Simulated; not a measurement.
Reactions of `BOCN`.

Calculated with an electronic-structure code (gas phase, PBE0-D4/def2-TZVP geometries, no zero-point term in ΔE). CCSD(T)/CBS is the MP2 limit (def2-TZVPP, def2-QZVPP) plus CCSD(T) − MP2 in def2-TZVPP, frozen cores. This one scheme is used for every species. Each species was taken in one conformer, which may not be the lowest.

```csv
reaction,MP2/CBS(def2) (kJ/mol),CCSD(T)/CBS(def2) (kJ/mol)
`BOCN` + `O=CO` → `NCOC=O` + `BO`,-5,-4
`BOCN` + H–F → `BOCF` + NH₃,25,19
`BOCN` + `C#CS` → `C#CSCN` + `BO`,-43,-34
`BOCN` + `CC` → `BOCCC` + NH₃,-19,-17
```

Largest T1 diagnostic: 0.016, for `O=CO`.

Wall times of runs on species here: CCSD(T)/def2-QZVPP single point (6 runs), 0.75 s to 8 min each. They ran on 2 threads of AMD EPYC or AMD EPYC 7R13 (where recorded). Some shared hosts; development build.
